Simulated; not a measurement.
Ar2+, configuration [Ne] 3s1.75 3p4 4f0.25 (fractional occupations, a model configuration). All-electron calculation, Dirac Kohn-Sham, Wu-Cohen GGA, spin-unpolarised, spherical densities, point nucleus; open shells are shared between the two j in proportion to 2j + 1. Program: a radial shooting solver on a logarithmic mesh with Libxc functionals.

X-ray form factor f0, the Fourier transform of the density (f0(0) = 16):

| sin(theta)/lambda (1/angstrom) | f0 (electrons) |
|---|---|
| 0.05 | 15.568 |
| 0.1 | 14.730 |
| 0.15 | 13.677 |
| 0.2 | 12.481 |
| 0.25 | 11.303 |
| 0.3 | 10.253 |
| 0.4 | 8.659 |
| 0.5 | 7.621 |
| 0.6 | 6.873 |
| 0.8 | 5.608 |
| 1 | 4.436 |
| 1.25 | 3.242 |
| 1.5 | 2.428 |
| 2 | 1.618 |

Run time: the calculation behind this needed 0.19 s (wall time) on one thread (processor not recorded).
